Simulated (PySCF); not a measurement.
Isomers of CH2B2O. Gas-phase values, no solvent. All species are closed-shell singlets; triplets, which may lie lower for small-gap isomers such as `BB=C=O`, are not considered. One relaxed conformer stands for each flexible species; it need not be the lowest. Strings in code marks are SMILES. Quantity: electronic energy of isomers of CH2B2O relative to `[H]/B=C\B=O`. Level 1: PBE-D3(BJ)/def2-TZVP // r2SCAN-D4/def2-TZVP (PySCF). Level 2: r2SCAN-D4/def2-TZVP (PySCF).

| case | level 1 (kcal/mol) | level 2 (kcal/mol) |
|---|---|---|
| `C=BB=O` | 7.6 | 9.0 |
| `B=C=BO` | 18.3 | 18.1 |
| `C1B2OB12` | 30.6 | 32.8 |
| `OB1B=C1` (H–O–B–C torsion 0°) | 38.7 | 40.1 |
| `[H]/B=C1\BO1` | 58.6 | withheld |
| `BB=C=O` | 63.8 | 67.0 |
| `OC1=BB1` (H–O–C–B torsion 180°) | 76.2 | 79.9 |
| `OC1B=B1` (H–O–C–B torsion 133°) | 152.4 | 160.6 |

Task: Fit level 2 = a + b·x to the 7 complete rows by least squares, with x = level 1 in kcal/mol. Give a, b and the rms residual, and predict the withheld value.

Result: Means of the 7 rows: x̄ = 55.371, ȳ = 58.214 kcal/mol. Σ(x − x̄)² = 14467 and Σ(x − x̄)(y − ȳ) = 15230, so b = 1.053 and a = ȳ − b·x̄ = -0.09 kcal/mol. The rms residual is 0.68 kcal/mol. At x = 58.6 the line gives 61.6 kcal/mol. The run for `[H]/B=C1\BO1` gave 60.7 kcal/mol, so the line is off by 0.9 kcal/mol, within twice the rms residual.

Codes: PySCF.
